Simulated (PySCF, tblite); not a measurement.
Isomers of C5H4F5P, one GFN2-xTB conformer each. Single-point energies are computed at PBE0/pcSseg-1 (PySCF, gas phase, no added dispersion term), electronic only.

Question: Rank them by PBE0/pcSseg-1 energy, lowest first (kcal/mol).
A. `[CH:1]#[C:2][P:3]([CH3:4])[C:5]([F:6])([F:7])[C:8]([F:9])([F:10])[F:11]` with C2–P3–C5–F6 -46°
B. `[CH3:1][C:2]1=[CH:3][P:4]1[C:5]([F:6])([F:7])[C:8]([F:9])([F:10])[F:11]` with C3–P4–C5–F6 -17°

Answer: B (0.0), A (7.2).

As drawn, the lower has a three-membered ring and a C=C bond outside aromatic rings, which the higher lacks; the higher has a C≡C bond, which the lower lacks. GFN2-xTB itself gives, in the same order: 0.0, 1.9. Both levels put the same isomer lowest.

Q: Which frontier levels, dipoles and rotational constants go with these structures?

A: 
```
                SMILES  HOMO (eV, PBE0/pcSseg-1)  LUMO (eV)  dipole (D)       A, B, C (MHz)
CC1=CP1C(F)(F)C(F)(F)F                     -7.34      -0.60        3.21  1487, 791.7, 695.5
C#CP(C)C(F)(F)C(F)(F)F                     -7.64      -0.65        2.44  1357, 863.3, 705.2
```

Q: What happens when harmonic zero-point energies from GFN2-xTB frequencies are added?

A: 
| SMILES | ZPE (kcal/mol) | electronic (kcal/mol) | with ZPE (kcal/mol) |
| --- | --- | --- | --- |
| CC1=CP1C(F)(F)C(F)(F)F | 51.3 | 0.0 | 0.0 |
| C#CP(C)C(F)(F)C(F)(F)F | 50.4 | 7.2 | 6.3 |

The zero-point energies span 0.9 kcal/mol. The order is unchanged.

Wall-clock times with 15 atoms in the input, where recorded: PBE0/pcSseg-1 NMR shielding in PySCF (2 runs), 66 to 95 s each. They ran on one thread of Arm Neoverse N1 (where recorded). Some hosts were shared with other jobs.
